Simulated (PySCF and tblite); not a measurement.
Values are calculated unless marked as measured or tabulated.
System: C2H4BNS2, numbered as in [NH2:1][B:2]1[S:3][CH:4]=[CH:5][S:6]1.

The path came from a restrained scan, a climbing-image band and a saddle search at GFN2-xTB; energies are B3LYP/pcSseg-1 + D3(BJ), IEF-PCM methanol//GFN2-xTB, thermal terms GFN2-xTB. Rates follow Eyring's equation with the number of equivalent paths and no tunnelling. Programs: tblite and PySCF.

Task: How high is the barrier to the rotation about the B2–N1 bond (torsion S3–B2–N1–H from 0° to 180°, rising), through which structure does it pass, and what rate follows at 298 K?

Result: The electronic barrier is 13.4 kcal/mol and ΔG‡(298 K) 12.4 kcal/mol, over a Cs saddle with an imaginary mode of 471i cm⁻¹ (GFN2-xTB). With 4 equivalent paths, k is 2.1×10⁴ s⁻¹, a mean lifetime of the start of 48 µs against this motion.

Timing: the run behind this (10 atoms in its input) took 30 s of wall time on one thread of Intel Xeon Platinum 8488C, with a peak memory of 0.7 GiB. The host was shared with other jobs, which can slow a run.
